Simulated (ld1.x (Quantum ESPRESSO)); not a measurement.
## Plane-wave convergence, PAW potential for Al

```json
{
 "Element": "aluminium",
 "Generator": "ld1.x (Quantum ESPRESSO) 7.5",
 "Type": "PAW",
 "Functional": "PBE",
 "Relativity": "scalar-relativistic",
 "Frozen core": "[Ne]",
 "Valence charge": "3",
 "Reference configuration": "3s1.5 3p1.5",
 "Partial waves": "3s (bound): rcut 1.85, rcutus 3.16 bohr; 3s channel at 3 Ry: rcut 1.85, rcutus 3.16 bohr; 3p (bound): rcut 2.15, rcutus 2.95 bohr; 3p channel at 4.95 Ry: rcut 2.15, rcutus 2.95 bohr; 3d channel at 0.25 Ry: rcut 2.00, rcutus 2.75 bohr; 3d channel at 2.8 Ry: rcut 2.00, rcutus 2.75 bohr",
 "Local potential": "all-electron potential smoothed inside 2.70 bohr (lloc = -1)",
 "Core correction": "a·sin(br)/r model core inside 2.40 bohr",
 "Augmentation charge": "PSQ, inside the norm-conserving radii"
}
```

The pseudo-atom Hamiltonian at the reference potential is diagonalised in spherical Bessel functions j_l(qr) that vanish at 20 bohr, with q² up to the cutoff. All-electron valence levels (Ry): 3s -0.6013, 3p -0.2234.

Task: How do the lowest levels (Ry) of each channel move with the cutoff, and are there ghosts?

Result:

| cutoff (Ry) | s #1 | p #1 | p #2 | d #1 | d #2 | f #1 | f #2 | Σ f·Δε (mRy) |
| --- | --- | --- | --- | --- | --- | --- | --- | --- |
| 8 | -0.6013 | -0.2233 | 0.0214 | 0.0422 | 0.1197 | 0.1017 | 0.2221 | 0.2 |
| 10 | -0.6013 | -0.2234 | 0.0214 | 0.0422 | 0.1196 | 0.1017 | 0.2221 | 0.1 |
| 12 | -0.6013 | -0.2234 | 0.0214 | 0.0422 | 0.1196 | 0.1017 | 0.2221 | 0.0 |
| 400 | -0.6013 | -0.2234 | 0.0213 | 0.0421 | 0.1196 | 0.1017 | 0.2221 | 0.0 |

Result: no extra level below or beside the all-electron valence levels (s, p, d, f tested); 10 mRy is reached at 6 Ry and 1 mRy at 8 Ry.

Test run stopped at test 4 of 7 (negative rho), 2 before it not solved.

Timing: the run behind this took 3.9 s on one thread (processor not recorded).
